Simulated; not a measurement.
The berkelium ion Bk4+, configuration [Xe] 4f14 5d10 5f7 6s1.5 6p6 7p0.5 (fractional occupations, a model configuration). All-electron calculation, Dirac Kohn-Sham, LDA (Slater exchange, Perdew-Wang correlation), spin-unpolarised, spherical densities, finite nucleus; open shells are shared between the two j in proportion to 2j + 1; Fermi nuclear charge, rms radius 5.82 fm (estimated from 0.836 A^(1/3) + 0.57 fm). Program: a radial shooting solver on a logarithmic mesh with Libxc functionals.

Unscreened Slater integrals over Kohn-Sham orbitals (cm^-1). Large and small components are both included. Empty in this configuration: 6d3/2.

F0(7p3/2,7p3/2): 56636
F2(7p3/2,7p3/2): 31427
F0(7p3/2,7p1/2): 59379
G2(7p3/2,7p1/2): 30749
F0(7p3/2,5f7/2): 72562
F2(7p3/2,5f7/2): 15614
G2(7p3/2,5f7/2): 4224.5
G4(7p3/2,5f7/2): 3896.8
F0(7p3/2,5f5/2): 72712
F2(7p3/2,5f5/2): 15306
G2(7p3/2,5f5/2): 4123.8
G4(7p3/2,5f5/2): 3801.4
F0(7p3/2,6d3/2): 66470
F2(7p3/2,6d3/2): 26540
G1(7p3/2,6d3/2): 10801
G3(7p3/2,6d3/2): 9683.3
F0(7p1/2,7p1/2): 62886
F0(7p1/2,5f7/2): 79576
G4(7p1/2,5f7/2): 4717.9
F0(7p1/2,5f5/2): 79757
G2(7p1/2,5f5/2): 4980.7
F0(7p1/2,6d3/2): 72198
G1(7p1/2,6d3/2): 19242
F0(5f7/2,5f7/2): 178600
F2(5f7/2,5f7/2): 89625
F4(5f7/2,5f7/2): 58778
F6(5f7/2,5f7/2): 43240
F0(5f7/2,5f5/2): 180550
F2(5f7/2,5f5/2): 90598
F4(5f7/2,5f5/2): 59431
G2(5f7/2,5f5/2): 90466
G4(5f7/2,5f5/2): 59360
G6(5f7/2,5f5/2): 43679
F0(5f7/2,6d3/2): 113720
F2(5f7/2,6d3/2): 40735
G3(5f7/2,6d3/2): 17435
G5(5f7/2,6d3/2): 13425
F0(5f5/2,5f5/2): 182570
F2(5f5/2,5f5/2): 91664
F4(5f5/2,5f5/2): 60162
F0(5f5/2,6d3/2): 114140
F2(5f5/2,6d3/2): 40034
G1(5f5/2,6d3/2): 20681
G3(5f5/2,6d3/2): 16569
F0(6d3/2,6d3/2): 94448
F2(6d3/2,6d3/2): 51475

The calculation behind this took 0.19 s of wall time on one thread (processor not recorded).
